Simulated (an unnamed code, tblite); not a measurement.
Removing an electron: W(NEt)Br4 (C2H5Br4NW). Total charge 0; singlet. Geometry: r2SCAN-D4/def2-SVP. The unnamed code, gas phase; energy differences of separate SCF runs; the oxidised species was run as a doublet alone.

```tsv
atom	x (Å)	y (Å)	z (Å)
W1	-1.804	0.648	0.353
N2	-0.290	-0.148	0.417
C3	0.988	-0.768	0.387
C4	1.803	-0.314	-0.820
H5	1.502	-0.523	1.335
H6	0.829	-1.862	0.376
H7	2.780	-0.819	-0.813
H8	1.283	-0.564	-1.756
H9	1.967	0.773	-0.793
Br10	-2.927	-0.119	2.433
Br11	-3.192	-1.008	-0.881
Br12	-1.635	1.924	-1.775
Br13	-1.304	2.779	1.537
```

In the def2 sets W takes a core potential; there is no spin–orbit coupling. The xTB rows come from tblite.

```
              level  −HOMO (eV)  vertical IE (eV)  −LUMO (eV)  HOMO–LUMO gap (eV)
           GFN1-xTB       10.98             13.79        9.03                1.96
           GFN2-xTB       11.63             13.95        9.55                2.08
   PBE-D4/def2-TZVP        6.42              8.75        4.90                1.51
r2SCAN-D4/def2-TZVP        6.73              9.00        4.96                1.78
  PBE0-D4/def2-TZVP        7.60              9.22        4.36                3.24
```

Relaxing the oxidised species (r2SCAN-D4/def2-SVP) changes its energy by -0.25 eV at PBE-D4/def2-TZVP, so the adiabatic ionisation energy to this nearest minimum is 8.49 eV. On the way Br10–Br13 forms. At PBE0-D4/def2-TZVP it is 8.71 eV. In the charge 1 doublet, Br10 and Br13 lie 2.86 Å apart (atoms count from 1), so these atoms are partly bonded to each other.  Raw xTB energy differences between charge states are shifted by several eV; the methods need an empirical correction for them.

Run times (inputs of 13 atoms; wall time, on AMD EPYC 7R13): r2SCAN-D4/def2-TZVP single point in the unnamed code (2 runs), 14 to 21 s each on one NVIDIA H100 GPU, with 2 threads. Each time covers all that its run computed. The hosts and some GPUs were shared with other jobs. The unnamed code was a development build.
